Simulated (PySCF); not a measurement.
Isomers of C5H6O2, one GFN2-xTB conformer each. Single-point energies are computed at PBE0/pcSseg-1 (PySCF, gas phase, no added dispersion term), electronic only.

```tsv
SMILES	GFN2-xTB relative energy (kJ/mol)
OCc1ccco1	10.0
COc1ccoc1	0.0
```

Conformers: `[OH:1][CH2:2][c:3]1[cH:4][cH:5][cH:6][o:7]1` with H–O1–C2–C3 -55°, O1–C2–C3–C4 -114°; `[CH3:1][O:2][c:3]1[cH:4][cH:5][o:6][cH:7]1` with C1–O2–C3–C4 -178°.

Q: What does PBE0/pcSseg-1 give for the same structures?

A: 
| SMILES | PBE0/pcSseg-1 E (Eh) | PBE0/pcSseg-1 (kJ/mol) | GFN2-xTB (kJ/mol) | point group |
| --- | --- | --- | --- | --- |
| OCc1ccco1 | -344.12804 | 0.0 | 10.0 | C1 |
| COc1ccoc1 | -344.11299 | 39.5 | 0.0 | – |

GFN2-xTB puts COc1ccoc1 lowest instead. As drawn, the lower has an O–H bond, which the higher lacks.

Q: Which frontier levels, dipoles and rotational constants go with these structures?

A: 
| SMILES | HOMO (eV, PBE0/pcSseg-1) | LUMO (eV) | dipole (D) | A, B, C (MHz) |
| --- | --- | --- | --- | --- |
| OCc1ccco1 | -6.66 | 0.09 | 1.63 | 7096, 1970, 1665 |
| COc1ccoc1 | -6.30 | 0.48 | 1.06 | 7696, 2036, 1627 |

Run times: of two timed runs behind this (PBE0/pcSseg-1 NMR shielding; inputs of 13 atoms), the shorter needed 11 s of wall time and the longer 15 s, on one thread (processor not recorded).
